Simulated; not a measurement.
Cu(IH)Ph (C₉H₉CuN₂), relaxed as a singlet with RKS PBE-D4/def2-SVP, starting from the GFN2-xTB geometry. Force threshold 0.03 eV/Å.

The restricted singlet is unstable towards broken spin symmetry in Hartree–Fock (as tested in another run); at PBE-D4/def2-SVP this wasn't settled.

Start:

Cartesian coordinates in Å:
```
Cu -0.227 0.398 0.118
C -1.180 2.031 0.530
N -1.731 2.404 1.708
C -2.331 3.631 1.618
C -2.154 4.052 0.345
N -1.454 3.066 -0.296
H -1.698 1.838 2.540
H -2.823 4.096 2.446
H -2.464 4.952 -0.143
H -1.171 3.093 -1.263
C 0.740 -1.268 -0.314
C 0.106 -2.412 -0.836
C 0.776 -3.581 -1.150
C 2.142 -3.674 -0.955
C 2.816 -2.582 -0.442
C 2.129 -1.420 -0.134
H -0.966 -2.387 -1.010
H 0.229 -4.425 -1.551
H 2.673 -4.585 -1.199
H 3.886 -2.634 -0.279
H 2.704 -0.590 0.267
```

```tsv
step	energy (eV)	largest force component (eV/Å)	SCF passes
1	-57063.2743	1.913	24
2	-57063.4547	0.836	23
3	-57063.4782	0.096	23
4	-57063.4783	0.039	24
5	-57063.4785	0.015	24
```

Force components are those of the run's own axes.

End:

Cartesian coordinates in Å:
```
Cu -0.214 0.372 0.104
C -1.150 1.975 0.513
N -1.712 2.367 1.697
C -2.320 3.610 1.625
C -2.143 4.040 0.335
N -1.436 3.034 -0.305
H -1.671 1.781 2.531
H -2.821 4.084 2.475
H -2.458 4.962 -0.162
H -1.145 3.052 -1.283
C 0.723 -1.238 -0.313
C 0.065 -2.381 -0.837
C 0.747 -3.570 -1.150
C 2.133 -3.661 -0.946
C 2.821 -2.552 -0.428
C 2.124 -1.370 -0.121
H -1.025 -2.352 -1.013
H 0.194 -4.434 -1.555
H 2.674 -4.590 -1.188
H 3.910 -2.609 -0.263
H 2.703 -0.521 0.284
```

By distances, no bond broke or formed. The bond that changes most is Cu1–C11, from 1.97 to 1.91 Å (atoms count from 1).

No frequencies were taken in this run, so the end may be a saddle point.

It took 20 s on 4 threads of Intel Xeon 6975P-C on a shared host.
